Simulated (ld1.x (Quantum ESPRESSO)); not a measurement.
## PW91 PAW dataset for Yb, scalar-relativistic all-electron reference.

ytterbium (Yb), PAW, made with ld1.x (Quantum ESPRESSO) 7.5 (PW91, scalar-relativistic). Core [Kr] 4d10, reference 4f13 5s2 5p6 5d1 6s2 6p0. Waves: 5s (bound): rcut 1.80, rcutus 2.05 bohr; 6s (bound): rcut 1.80, rcutus 2.05 bohr; 5p (bound): rcut 2.15, rcutus 2.95 bohr; 6p (bound, empty): rcut 2.15, rcutus 2.95 bohr; 5d (bound): rcut 2.15, rcutus 2.40 bohr; 5d channel at 2.45 Ry: rcut 2.15, rcutus 2.40 bohr; 4f (bound): rcut 1.00, rcutus 1.10 bohr; 4f channel at 2.15 Ry: rcut 1.00, rcutus 1.10 bohr. Local part: all-electron potential smoothed inside 1.25 bohr (lloc = -2). Core correction: Bessel-smoothed model core, default radius (core density twice the valence density). Augmentation charge: BESSEL, radius 0.70 bohr.

All-electron outer shells of the reference configuration (PW91, scalar-relativistic, ld1.x):

| shell | level (eV) | outermost node (bohr) | outermost maximum (bohr) |
| --- | --- | --- | --- |
| 4p | -345.95 | 0.26 | 0.48 |
| 4d | -185.45 | 0.24 | 0.49 |
| 5s | -59.39 | 0.58 | 1.07 |
| 5p | -31.07 | 0.62 | 1.21 |
| 4f | -9.67 | – | 0.48 |
| 6s | -4.62 | 1.44 | 3.08 |
| 5d | -1.91 | 0.70 | 1.85 |
| 6p | -1.38 | 1.76 | 4.32 |

(1) Is the overlap operator S = 1 + Σ q|β⟩⟨β| positive definite (Bessel basis up to 400 Ry)?

Results:

(1) No: its lowest eigenvalue is -0.697, in the p channel, so the generalised eigenproblem breaks down once the basis is large enough.

Test run stopped at test 1 of 7 (negative rho).

The ghost test of this file was not conclusive. Its overlap operator is not positive definite in a basis up to 400 Ry (lowest eigenvalue p -0.70, d -0.12), so the file is unfit for use: the generalised eigenproblem breaks down once the basis is large enough, and its test numbers describe a broken file.

The calculation behind this took 1.9 s of wall time on one thread (processor not recorded).
